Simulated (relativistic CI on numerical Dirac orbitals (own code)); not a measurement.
# Radial parameters of Cm XXX

Calculated at this level of theory: Dirac-Coulomb-Breit CI, orbitals from a KLI potential per configuration, model QED, unscaled Slater integrals (own radial code, finite nucleus).

Slater integrals F^k, G^k are unscaled and averaged over j, outside the closed core [Kr] 4d10; ζ comes from projecting the Hamiltonian with its Breit term on Σ l·s of the shell.

- 4f14 5s2 5p5: ζ(5p) = 481260 cm⁻¹; <r>(5p) = 0.628, <r^2>(5p) = 0.4414 (bohr units).
- 4f14 5s2 5p4 5d: F^2(5p,5p) = 167160, ζ(5p) = 482280, F^2(5p,5d) = 157560, G^1(5p,5d) = 195680, G^3(5p,5d) = 125240, ζ(5d) = 51034 cm⁻¹; <r>(5p) = 0.6277, <r^2>(5p) = 0.4409, <r>(5d) = 0.6824, <r^2>(5d) = 0.5231 (bohr units).
- 4f14 5s 5p5 5d: G^1(5s,5p) = 213800, ζ(5p) = 480820, G^2(5s,5d) = 145240, F^2(5p,5d) = 157610, G^1(5p,5d) = 195750, G^3(5p,5d) = 125280, ζ(5d) = 50999 cm⁻¹; <r>(5s) = 0.5782, <r^2>(5s) = 0.3726, <r>(5p) = 0.6275, <r^2>(5p) = 0.4406, <r>(5d) = 0.6822, <r^2>(5d) = 0.5228 (bohr units).

Averages of the first 10 configurations, taken without configuration mixing, which lowers the lowest level and can move excited configurations by several eV; other configurations of the list can lie among them:

| Configuration | Parity | States | Average energy above the lowest level (eV) |
| --- | --- | --- | --- |
| 4f14 5s2 5p5 | odd | 6 | 30.6 |
| 4f14 5s 5p6 | even | 2 | 174.3 |
| 4f14 5s2 5p4 5d | even | 150 | 186.6 |
| 4f14 5s 5p5 5d | odd | 120 | 327.3 |
| 4f14 5s2 5p4 5f | odd | 210 | 340.6 |
| 4f14 5s2 5p4 5g | even | 270 | 473.9 |
| 4f14 5s 5p5 5f | even | 168 | 481.7 |
| 4f13 5s2 5p6 | odd | 14 | 326.1 |
| 4f14 5p6 5d | even | 10 | 475.4 |
| 4f14 5s2 5p4 6s | even | 30 | 363.0 |

The run behind this took 0.83 s (wall time) on one thread of Intel Xeon 6975P-C (Granite Rapids). The host was shared with other jobs, which can slow a run.
